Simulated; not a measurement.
Species: the polonium ion Po64+. Configuration: [Ar] 3d2. Calculated with a radial shooting solver on a logarithmic mesh with Libxc functionals: Dirac Kohn-Sham, BLYP, spin-unpolarised, spherical densities, finite nucleus; open shells fill j = l - 1/2 first; Fermi nuclear charge, rms radius 5.5628 fm.

Spin-orbit splittings of the eigenvalues, e(l+1/2) - e(l-1/2), with zeta = 2 splitting/(2l+1) and mean radii in bohr:

| shell | occ. | splitting (eV) | zeta (eV) | <r> j=l-1/2 | <r> j=l+1/2 |
|---|---|---|---|---|---|
| 2p | 6 | 2489 | 1659 | 0.05254 | 0.06151 |
| 3p | 6 | 639.5 | 426.3 | 0.1493 | 0.1632 |
| 3d | 2 | 143.1 | 57.25 | 0.1397 | 0.1439 |
| 4p | 0 | ? | ? | 0.2979 | 0.3179 |

Estimate the 4p splitting.

Answer. 238.8 eV (zeta = 159.2 eV).

The calculation behind this took 0.07 s of wall time on one thread (processor not recorded).
